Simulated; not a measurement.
PBE-D3(BJ) against CCSD(T) for AlF2, multiplicity 2. Each level is taken at its own relaxed geometries (where no basis is named, def2-TZVP; correlated levels with the program's default frozen cores; DFT functionals carry a dispersion term only where D3 is named).

The structure compared is the lowest at CCSD(T) among those that both levels reach and that pass the checks made (modes over 15 cm⁻¹, clear bonding, no singlet with degenerate open orbitals and, where defined, T1 under 0.022 for singlets or 0.03 for open shells and <S²> within 0.1 of the pure value). Its geometry at PBE-D3(BJ):

```xyz
3

Al     0.0000     0.0000    -0.5505
F      1.4477     0.0000     0.2753
F     -1.4477     0.0000     0.2753
```
Charge 0, spin multiplicity 2.

| quantity | PBE-D3(BJ) | MP2 | CCSD(T) |
|---|---|---|---|
| mean F–Al bond (Å) | 1.667 | 1.652 | [?] |
| highest mode (cm⁻¹) | 862 | 907 | [?] |
| harmonic zero-point energy (kcal/mol) | 2.56 | 2.73 | [?] |

Estimate the withheld CCSD(T) values from the levels shown.


- mean F–Al bond (Å), CCSD(T): 1.648
- highest mode (cm⁻¹), CCSD(T): 914
- harmonic zero-point energy (kcal/mol), CCSD(T): 2.75

PBE-D3(BJ) − CCSD(T): mean F–Al bond (Å) +0.019; highest mode (cm⁻¹) -53; harmonic zero-point energy (kcal/mol) -0.18.

The ab initio and DFT runs are unrestricted. CCSD(T) started from a stationary point reached with frozen-core MP2/def2-TZVP. Only some starts were tried; other isomers or loose complexes may lie lower. Modes are matched by rank, not by symmetry. 

CCSD(T) is a level with limits of its own, so these are differences from it and not errors. Differences are taken before rounding.
Like structures have the same bonds, angles within 12° and torsions within 30°; open shells and d-metal species must also agree within 0.045 Å and 12 % in the top mode, and such a diatomic may not be both longer by over 0.015 Å and stiffer by over 3 % at one level, to screen out the grossest mismatches of electronic state.
Bonds are judged by distance (1.2 times the sum of covalent radii, 1.32 for bridging hydrogen, 1.5 where pieces are held stiffly; atoms across a flat four-ring of two O, N, S or halogen bridges, and doubly bridged s-block atoms, are not joined).
